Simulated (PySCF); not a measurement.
Ra(CN)2 relaxed at several levels

Computed with PySCF 2.14.0, def2-SVP on the ligands, density fitting, scalar-relativistic core potentials, no spin-orbit coupling, vacuum. Each row is relaxed at its own level from the same template. Distances are means of the shortest metal–ligand contacts, charges and spins Mulliken's; removal energies are rigid, with the ligand's formal charge and no counterpoise, so too large; for an anion taken off a cation in vacuum most of it is the attraction of opposite charges, and multiply charged cations can part far more cheaply with an electron moved from ligand to metal.

```json
{"level": "TPSS", "basis on the metal": "CRENBL with ECP78", "point group": "C2v", "M–CN (Å)": "2.739", "charge on M (e)": "1.29", "dipole (D)": "10.03", "HOMO–LUMO gap (eV)": "3.62", "removal of one CN (eV)": "6.62", "unstable modes (below −25 cm⁻¹)": "not given"}
```

Task: What does the calculation give for BP86, CRENBL with ECP78?

Result: point group: C2v, M–CN (Å): 2.732, charge on M (e): 1.23, dipole (D): 9.91, HOMO–LUMO gap (eV): 3.62, removal of one CN (eV): 6.64, unstable modes (below −25 cm⁻¹): not given.
```xyz
5

Ra   -0.4242    1.1342    0.0000
C     0.0698   -0.1867    2.3402
N     0.2188   -0.5852    3.4436
C     0.0698   -0.1867   -2.3402
N     0.2188   -0.5852   -3.4436
```

Moved off a saddle point of the template and relaxed again: BP86, TPSS. One start shape was tried for each, so a minimum needn't be the lowest isomer.

Timing: 7 timed runs behind this (inputs of 5 atoms) needed 1.1 s to 1.8 min of wall time each (median 16 s), on 2 threads of Arm Neoverse N1 or Arm Neoverse V1. The hosts were shared with other jobs.
